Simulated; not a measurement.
Values are calculated unless marked as measured or tabulated.
Species: No VI. Configuration: [Rn] 5f(5/2: 6, 7/2: 4) 7s1 (not the ground configuration). Code: a radial shooting solver on a logarithmic mesh with Libxc functionals. Model: Dirac Kohn-Sham, relativistic LDA (MacDonald-Vosko exchange, VWN5 correlation), spin-unpolarised, spherical densities, finite nucleus; Fermi nuclear charge, rms radius 5.9 fm (estimated from 0.836 A^(1/3) + 0.57 fm).

Radial electron density D(r) = 4 pi r^2 rho(r):

r (bohr)  D(r) (e/bohr)
0.001956          82.59
0.002277          94.95
0.00265           108.0
0.003086          121.3
0.003592          134.2
0.004182          146.2
0.004868          156.4
0.005713          164.1
0.006651          168.0
0.007742          168.0
0.009013          164.4
0.01049           158.3
0.01222           151.3
0.01422           146.2
0.01656           145.7
0.01927           151.7
0.02244           164.1
0.02612           180.2
0.03065           195.4
0.03568           201.9
0.04154           197.3
0.04836           183.8
0.0563            169.8
0.06554           165.7
0.0763            175.9
0.08883           193.0
0.1034            201.1
0.1204            188.3
0.1413            158.4
0.1645            135.7
0.1915            134.5
0.2229            147.4
0.2595            150.4
0.3021            129.3
0.3517            94.26
0.4094            66.77
0.4766            56.33
0.5549            55.00
0.6459            51.40
0.758             42.16
0.8825            32.18
1.027             23.97
1.196             17.43
1.392             11.78
1.621             7.114
1.887             3.844
2.197             1.958
2.557            0.9884
2.977            0.4750
3.494            0.1824
4.067           0.05456
4.735           0.01122
5.512          0.001482
6.417         0.0001180

D(r) has 4 maxima, at r = 0.00720, 0.0363, 0.103, 0.247 bohr, and minima at 0.0155, 0.0635, 0.178 bohr, inside which lie 2.13, 10.74, 30.28 electrons.

The calculation behind this took 0.15 s of wall time on one thread (processor not recorded).
